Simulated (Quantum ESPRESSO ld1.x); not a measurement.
ld1.x (Quantum ESPRESSO 7.5) input

```
 &input
    zed=9.0,
    iswitch=1,
    rel=1,
    lsd=1,
    dft='SLA-VWN',
    config='[He] 2s2 2p2.75 2p2.25',
    verbosity='high',
    prefix='ld1',
    max_out_wfc=37,
    file_charge='ld1.rho',
 /
```

Command: `OMP_NUM_THREADS=1 ld1.x < ld1.in > ld1.out`

It prints:

```
     Program LD1 v.7.5 starts

     --------------------------- All-electron run ----------------------------

     scalar relativistic calculation

     atomic number is  9.00
     dft =SLA-VWN   lsd =1 sic =0 latt =0  beta=0.20 tr2=1.0E-14
     Exchange-correlation= SLA-VWN
                           (   1   2   0   0   0   0   0)
     mesh =1851 r(mesh) =  99.76081 a.u. xmin = -8.00 dx = 0.00800
     1 Ry =  13.60569312 eV, c = 137.03599908

     n l     nl                  e(Ry)          e(Ha)          e(eV)
     1 0     1S 1( 1.00)     -48.445206027     -24.222603013   -659.1306065
     2 0     2S 1( 1.00)      -2.208101930      -1.104050965    -30.0427572
     2 1     2P 1( 2.75)      -0.858303397      -0.429151698    -11.6778126
     2 1     2P 2( 2.25)      -0.800146600      -0.400073300    -10.8865491
     1 0     1S 2( 1.00)     -48.414435710     -24.207217855   -658.7119550
     2 0     2S 2( 1.00)      -2.148177223      -1.074088612    -29.2274401

     final scf error:  1.8E-15 reached in  34 iterations

     Etot =    -198.390951 Ry,     -99.195476 Ha,   -2699.246401 eV
     Total magnetization:    0.50 Bohr mag.

     Ekin =     197.884788 Ry,      98.942394 Ha,    2692.359697 eV
     Encl =    -476.159229 Ry,    -238.079615 Ha,   -6478.476351 eV
     Eh   =      99.156613 Ry,      49.578307 Ha,    1349.094451 eV
     Exc  =     -19.273123 Ry,      -9.636562 Ha,    -262.224198 eV

     normalization and overlap integrals

     s(1S/1S) =  1.000000  <r> =   0.1773  <r2> =    0.0424  r(max) =   0.1147
     s(1S/2S) = -0.000280
     s(2S/2S) =  1.000000  <r> =   1.0071  <r2> =    1.2378  r(max) =   0.7640
     s(2P/2P) =  1.000000  <r> =   1.0954  <r2> =    1.6050  r(max) =   0.6996
     s(2P/2P) =  1.000000  <r> =   1.1146  <r2> =    1.6696  r(max) =   0.7052
     s(1S/1S) =  1.000000  <r> =   0.1772  <r2> =    0.0424  r(max) =   0.1147
     s(1S/2S) = -0.000278
     s(2S/2S) =  1.000000  <r> =   1.0131  <r2> =    1.2541  r(max) =   0.7701

     ------------------------ End of All-electron run ------------------------
```

Run on one thread of a shared host, so times are rough (Intel(R) Xeon(R) Processor @ 2.60GHz): 0.37 s of CPU time, 1.1 s wall, 34 iterations on 1851 mesh points.
